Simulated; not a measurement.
`[AlH2][B]([SiH3])O[SiH3]` + `C[SiH2][AlH][OH]` → `C[SiH2][AlH][O][SiH3]` + `[AlH2][BH]O[SiH3]`  (cleavage of the Si–B bond)

Gas-phase electronic energies from the program, PBE0-D4/def2-TZVP geometries. CCSD(T)/CBS adds triple-zeta CCSD(T) − MP2 to the extrapolated MP2 energy (def2 sets, frozen cores). Functionals use def2-TZVPP. Each species was taken in one conformer, which may not be the lowest.

`[AlH2][B]([SiH3])O[SiH3]`:

Z-matrix (Å, degrees):
```
Si
B 1 2.034
H 1 1.491 2 115.9
H 1 1.493 2 108.7 3 122.3
H 1 1.493 2 108.7 3 -122.3
O 2 1.375 1 118.6 3 0.1
Al 2 2.173 1 126.9 3 -179.9
Si 6 1.652 2 121.4 1 -180.0
H 7 1.596 2 121.0 1 -88.5
H 7 1.596 2 121.0 1 88.5
H 8 1.479 6 110.5 2 -117.9
H 8 1.479 6 110.5 2 117.8
H 8 1.515 6 106.9 2 -0.1
```

`C[SiH2][AlH][OH]`:

Cartesian coordinates in Å:
```
C -0.540 1.703 -0.340
Si -0.790 -0.115 -0.754
Al 0.709 -1.613 0.473
O 1.725 -0.852 1.608
H 0.478 2.016 -0.580
H -0.698 1.879 0.726
H -1.236 2.331 -0.900
H -2.206 -0.503 -0.472
H -0.605 -0.325 -2.223
H 0.813 -3.194 0.311
H 2.350 -1.329 2.151
```

`C[SiH2][AlH][O][SiH3]`:

Z-matrix (Å, degrees):
```
C
Si 1 1.882
H 1 1.092 2 110.8
H 1 1.092 2 110.8 3 119.5
H 1 1.092 2 110.9 3 -120.3
Al 2 2.453 1 113.1 3 -59.1
H 2 1.495 1 109.6 3 178.3
H 2 1.495 1 109.5 3 62.9
O 6 1.692 2 117.3 1 3.8
H 6 1.586 2 126.6 1 -176.3
Si 9 1.623 6 162.0 2 1.4
H 11 1.490 9 110.8 6 8.4
H 11 1.487 9 110.1 6 128.4
H 11 1.487 9 110.0 6 -111.5
```

`[AlH2][BH]O[SiH3]`:

Cartesian coordinates in Å:
```
Al -2.192 -1.353 -0.449
B -0.418 -0.482 0.401
O 0.327 0.385 -0.329
Si 1.722 1.213 0.028
H -3.621 -0.659 -0.296
H -2.149 -2.741 -1.235
H -0.028 -0.724 1.526
H 2.160 0.892 1.411
H 2.757 0.808 -0.952
H 1.441 2.662 -0.106
```

| level | ΔE (eV) |
| --- | --- |
| ωB97X-V | -1.26 |
| ωB97M-V | -1.26 |
| HF/def2-TZVPP | -1.75 |
| CCSD/def2-TZVPP | -1.35 |
| CCSD(T)/def2-TZVPP | -1.27 |
| HF/def2-QZVPP | -1.78 |
| MP2/def2-QZVPP | -1.35 |
| CCSD/CBS(def2) | -1.34 |

Problem. What does CCSD(T)/CBS give? (Best estimate.)

Solution. The calculation gave: -1.26 eV. The listed levels differ from it by 0.00, 0.00, -0.49, -0.09, -0.01, -0.52, -0.09, -0.08 eV.

Largest T1 diagnostic among the species: 0.014.

The D4 term adds +0.05 eV with B3LYP and +0.02 eV with PBE0; it sums over pairs of atoms, weighted by their polarisabilities, and B3LYP, whose exchange is more repulsive, gets the larger term. From PBE to PBE0 (25 % exact exchange), in def2-TZVPP and without D4, ΔE moves by −0.13 eV.

B3LYP here is the variant with VWN-RPA as its local correlation; programs differ in this.

CCSD(T)/CBS has its own doubt, a few kJ/mol and more with outer-core shells, so smaller differences from it don't rank the levels.

Wall times of runs on species here (10 to 14 atoms): PBE0-D4/def2-TZVPP single point (4 runs), 2 to 3.4 s each; B97M-V/def2-TZVPP single point (3 runs), 4.9 to 8.5 s each; wB97M-V/def2-TZVPP single point (4 runs), 7.5 to 12 s each; MP2/def2-QZVPP single point (4 runs), 15 to 30 s each; PBE0-D4/def2-TZVP vibrational analysis (3 runs), 90 s to 2.4 min each; CCSD(T)/def2-TZVPP single point (4 runs), 35 s to 7.1 min each. They ran on 2 to 4 threads of Intel Xeon 6975P-C or Intel Xeon Platinum 8488C. The hosts were shared, and the program was a development build.
